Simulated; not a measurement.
A set of 12 reactions (ligand exchange), with CCSD(T)/CBS values in kJ/mol:

| reaction | ΔE |
| --- | --- |
| `BN([SiH3])CC` + `C[AsH]C` → `C[As](C)[SiH3]` + `BNCC` | 6.9 |
| `[GaH2][SeH]` + `CNC` → `C[N](C)[GaH2]` + H₂Se | 57.8 |
| `CB(C)O[SiH3]` + `[CH3][Mg][OH]` → `[CH3][Mg][O][SiH3]` + `CB(C)O` | -43.5 |
| `F[SiH]([SiH3])OC=S` + H–F → `F[SiH](F)[SiH3]` + `OC=S` | -49.8 |
| `O[SiH]([SiH3])[GaH2]` + CH₃NH₂ → `C[NH][GaH2]` + `O[SiH2][SiH3]` | -45.8 |
| `C[SiH2]C(F)BF` + `N=C=O` → `O=C=NBF` + `C[SiH2]CF` | -103.4 |
| `[CH3][Al]([NH2])[OH]` + CH₃OH → `C[O][Al]([CH3])[OH]` + NH₃ | -45.5 |
| `OC([SiH3])BF` + `[CH3][Al]([OH])[SiH3]` → `[CH3][Al]([SiH3])[O][SiH3]` + `OCBF` | -118.4 |
| `[CH3][Al]([NH2])[OH]` + H₂S → `[CH3][Al]([OH])[SH]` + NH₃ | -28.3 |
| `NB([SiH3])C[SiH3]` + `[BH2][AlH][OH]` → `[BH2][AlH][O][SiH3]` + `CB(N)[SiH3]` | -100.4 |
| `C=C[Si](O)(O)O` + H₂Te → `O[Si](O)(O)[TeH]` + `C=C` | -49.5 |
| `C[SiH2][BH][ZnH]` + `NCF` → `FC[NH][ZnH]` + `B[SiH2]C` | -33.5 |

Computed with an electronic-structure code on PBE0-D4/def2-TZVP structures; ΔE is electronic, products minus reactants. CBS: MP2 limit from def2 TZ/QZ plus the TZ coupled-cluster correction, frozen cores. This one scheme is used for every species. DFT in def2-TZVPP. B3LYP here is the variant with VWN-RPA as its local correlation; programs differ in this. Elements past krypton have def2 core potentials. For As, Ga, Mg, Se, Te outer-core shells are correlated without core-valence functions, which leaves a few kJ/mol of doubt a bond. Scalar relativity is left out up to krypton. One conformer a species, not always the lowest.

Task: Give the mean, mean absolute and largest difference (level minus CCSD(T)/CBS, kJ/mol) for: r2SCAN-D4, PBE0-D4, B3LYP-D4, ωB97M-V, PBE, PBE0, HF/def2-TZVPP, MP2/def2-TZVPP, SCS-MP2/def2-TZVPP, CCSD/def2-TZVPP, CCSD(T)/def2-TZVPP, SCS-MP2/def2-QZVPP, HF/CBS(def2), CCSD/CBS(def2). (An estimate is asked.)

Result: Computed: 
| level | mean | mean absolute | largest |
| --- | --- | --- | --- |
| r2SCAN-D4 | 0.0 | 3.6 | -9.3 |
| PBE0-D4 | 2.9 | 6.6 | 15.1 |
| B3LYP-D4 | 0.2 | 3.2 | 5.7 |
| ωB97M-V | 1.8 | 3.0 | -6.8 |
| PBE | 2.2 | 8.5 | 19.4 |
| PBE0 | 1.7 | 7.1 | 13.6 |
| HF/def2-TZVPP | -5.2 | 12.9 | -31.3 |
| MP2/def2-TZVPP | -1.7 | 2.9 | -7.9 |
| SCS-MP2/def2-TZVPP | -2.5 | 4.9 | -8.7 |
| CCSD/def2-TZVPP | -0.2 | 3.1 | 9.6 |
| CCSD(T)/def2-TZVPP | 0.2 | 1.9 | 8.5 |
| SCS-MP2/def2-QZVPP | -2.8 | 4.3 | -8.6 |
| HF/CBS(def2) | -5.9 | 13.9 | -33.7 |
| CCSD/CBS(def2) | -0.5 | 2.0 | -5.0 |

The largest T1 diagnostic in the set is 0.018, for `N=C=O` (customary mark 0.02).

CCSD(T)/CBS is a level of theory with its own doubt, and the functionals carry their triple-zeta basis error, so these figures describe this set and don't rank the functionals.

Wall times of runs on species here (2 to 15 atoms): PBE0-D4/def2-TZVPP single point (46 runs), 0.15 to 7 s each on 2 to 4 threads, plus one NVIDIA H100 GPU for one of the runs; B97M-V/def2-TZVPP single point (39 runs), 0.45 to 22 s each on 2 to 4 threads; MP2/def2-QZVPP single point (31 runs), 3.4 to 62 s each on 2 to 4 threads, plus one NVIDIA H100 GPU for 2 of the runs; PBE0-D4/def2-TZVP vibrational analysis (39 runs), 1.2 s to 7.2 min each on 2 to 4 threads. They ran on various AMD EPYC, Arm Neoverse and Intel Xeon processors (where recorded). Some hosts and some GPUs were shared with other jobs. The program was a development build.
